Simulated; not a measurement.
Isomers of C7H9N, relaxed with PBE0-D4/def2-TZVP; electronic energies, one conformer each and not always the lowest. Functionals use def2-TZVPP; CBS adds triple-zeta CCSD(T) − MP2 to the MP2 limit of def2-TZVPP and def2-QZVPP.

**Question.** Order them by energy at frozen-core CCSD(T)/CBS, lowest first. (Best estimate.)
A. `CNc1ccccc1`
B. `N#CC1C=CCCC1`
C. `Cc1ccccc1N`
D. `Cc1ccc(N)cc1`
E. `N#CC1=CCCCC1`
F. `Cc1cccc(C)n1`
G. `Cc1ccc(C)nc1`

**Answer.** C (0.0 kJ/mol), D (5.2 kJ/mol), F (11.9 kJ/mol), G (17.2 kJ/mol), A (40.5 kJ/mol), E (67.8 kJ/mol), B (81.1 kJ/mol).

**Question.** How do B3LYP-D4, PBE-D4, r2SCAN-D4, B2PLYP place them (kJ/mol, against `Cc1ccccc1N`)? (An estimate is asked.)

**Answer.** Computed: 
| isomer | B3LYP-D4 | PBE-D4 | r2SCAN-D4 | B2PLYP |
| --- | --- | --- | --- | --- |
| `Cc1ccc(C)nc1` | 16.8 | 19.6 | 20.3 | 13.6 |
| `CNc1ccccc1` | 36.1 | 38.3 | 39.8 | 37.0 |
| `N#CC1=CCCCC1` | 92.2 | 98.7 | 99.1 | 77.6 |
| `Cc1ccc(N)cc1` | 4.2 | 4.5 | 4.8 | 3.5 |
| `N#CC1C=CCCC1` | 111.4 | 120.7 | 121.0 | 96.2 |
| `Cc1cccc(C)n1` | 11.4 | 14.6 | 14.5 | 8.5 |

B3LYP here is the variant with VWN-RPA as its local correlation; programs differ in this.

Wall times of runs on species here (17 atoms): PBE0-D4/def2-TZVPP single point (7 runs), 1.8 to 6.5 s each; CCSD(T)/def2-TZVPP single point (7 runs), 19 to 33 s each. They ran on one NVIDIA H100 GPU, with 2 threads of AMD EPYC 7R13. The hosts and some GPUs were shared with other jobs. The program was a development build.
